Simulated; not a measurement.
The numbers below are computed, except where a source is named.
Pb2+, 80 electrons, occupied as [Kr] 4d10 4f14 5s2 5p5 5d10 6s2 6p1 (not the ground configuration). Level of theory: scalar-relativistic Kohn-Sham, BLYP, spin-unpolarised, spherical densities, finite nucleus; Fermi nuclear charge, rms radius 5.5012 fm (a radial shooting solver on a logarithmic mesh with Libxc functionals).

Unscreened Slater integrals over Kohn-Sham orbitals (cm^-1).

integral,value
"F0(6p,6p)",74338
"F2(6p,6p)",40600
"F0(6p,6s)",81976
"G1(6p,6s)",50758
"F0(6p,5d)",91159
"F2(6p,5d)",29313
"G1(6p,5d)",11263
"G3(6p,5d)",9659.7
"F0(6p,5p)",93743
"F2(6p,5p)",22467
"G0(6p,5p)",3843.9
"G2(6p,5p)",5218.0
"F0(6s,6s)",93885
"F0(6s,5d)",110770
"G2(6s,5d)",23178
"F0(6s,5p)",115400
"G1(6s,5p)",9111.0
"F0(5d,5d)",158150
"F2(5d,5d)",82917
"F4(5d,5d)",55491
"F0(5d,5p)",176320
"F2(5d,5p)",89408
"G1(5d,5p)",109130
"G3(5d,5p)",68037
"F0(5p,5p)",203860
"F2(5p,5p)",110050

Derived for the open shells (J is the average intra-shell exchange parameter used in DFT+U). 5p: J = F2/5 = 22010 cm^-1. 6p: J = F2/5 = 8120 cm^-1.

Run time: the calculation behind this took 0.15 s of wall time on one thread (processor not recorded).
